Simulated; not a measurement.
`B[O][AlH][NH2]` + `C[NH][ZnH]` → `B[N](C)[ZnH]` + `[NH2][AlH][OH]`  (ligand exchange at a B–O bond)

Computed with an electronic-structure code on PBE0-D4/def2-TZVP structures; ΔE is electronic, products minus reactants. CBS: MP2 limit from def2 TZ/QZ plus the TZ coupled-cluster correction, frozen cores. This one scheme is used for every species. DFT in def2-TZVPP. B3LYP here is the variant with VWN-RPA as its local correlation; programs differ in this. Scalar relativity is left out up to krypton. Each species was taken in one conformer, which may not be the lowest.

`B[O][AlH][NH2]`:

```xyz
9

B     1.749    0.649    1.109
O     0.687    0.514    0.319
Al   -0.654    0.358   -0.692
N    -1.524   -1.170   -0.686
H     1.611    1.068    2.231
H     2.842    0.348    0.698
H    -1.086    1.564   -1.601
H    -1.292   -1.973   -0.126
H    -2.334   -1.358   -1.253
```

`C[NH][ZnH]`:

Cartesian coordinates in Å:
```
C 1.019 0.299 -0.230
N -0.423 0.272 -0.293
Zn -1.568 -0.764 0.651
H 1.412 1.279 0.075
H 1.386 -0.424 0.504
H 1.492 0.040 -1.187
H -0.784 0.931 -0.963
H -2.533 -1.633 1.444
```

`B[N](C)[ZnH]`:

```xyz
10

B    -0.217    0.827   -1.098
N     0.016   -0.056   -0.057
C    -0.088    0.316    1.337
Zn    0.456   -1.701   -0.780
H    -0.102    0.410   -2.232
H    -0.525    1.975   -0.907
H    -0.375    1.369    1.428
H    -0.840   -0.284    1.859
H     0.862    0.179    1.863
H     0.813   -3.036   -1.413
```

`[NH2][AlH][OH]`:

Z-matrix (Å, degrees):
```
N
Al 1 1.760
H 1 1.006 2 124.4
H 1 1.007 2 125.1 3 -180.0
O 2 1.698 1 116.8 3 -180.0
H 2 1.579 1 120.8 3 -0.1
H 5 0.955 2 123.2 1 180.0
```

(1) Is it downhill or uphill in electronic energy at CCSD(T)/CBS, and by how much? (Estimate.)

(2) What do these levels give: PBE-D4, r2SCAN-D4, PBE0-D4, ωB97M-V, B2PLYP, PBE, PBE0, B3LYP, HF/def2-TZVPP, HF/def2-QZVPP, MP2/def2-QZVPP, CCSD/CBS(def2)? (An estimate is asked.)

Largest T1 diagnostic among the species: 0.016.

## Answers

(1) The program gave: Downhill: ΔE = -0.23 eV.

(2) The calculation gave: PBE-D4 -0.26, r2SCAN-D4 -0.22, PBE0-D4 -0.23, ωB97M-V -0.20, B2PLYP -0.17, PBE -0.23, PBE0 -0.21, B3LYP -0.12, HF/def2-TZVPP 0.01, HF/def2-QZVPP 0.02, MP2/def2-QZVPP -0.25, CCSD/CBS(def2) -0.18 eV.

The D4 term adds −0.04 eV with B3LYP and −0.02 eV with PBE0; it sums over pairs of atoms, weighted by their polarisabilities, and B3LYP, whose exchange is more repulsive, gets the larger term. In def2-TZVPP, CCSD(T) changes the Hartree–Fock value by −0.27 eV (the triples alone add −0.04 eV) and MP2 by −0.28 eV.

Wall times of runs on species here (7 to 10 atoms): PBE0-D4/def2-TZVPP single point (4 runs), 1.6 to 2.9 s each on 2 to 4 threads; r2SCAN-D4/def2-TZVPP single point (4 runs), 2.2 to 6 s each on 2 to 4 threads; CCSD(T)/def2-QZVPP single point, 4.5 s on one NVIDIA H100 GPU, with 2 threads; wB97M-V/def2-TZVPP single point (4 runs), 5.5 to 13 s each on 2 to 4 threads; MP2/def2-QZVPP single point, 20 s on 2 threads; PBE0-D4/def2-TZVP vibrational analysis (3 runs), 59 s to 1.9 min each on 2 threads. They ran on various AMD EPYC, Arm Neoverse and Intel Xeon processors (where recorded). Some hosts and some GPUs were shared, and the program was a development build.
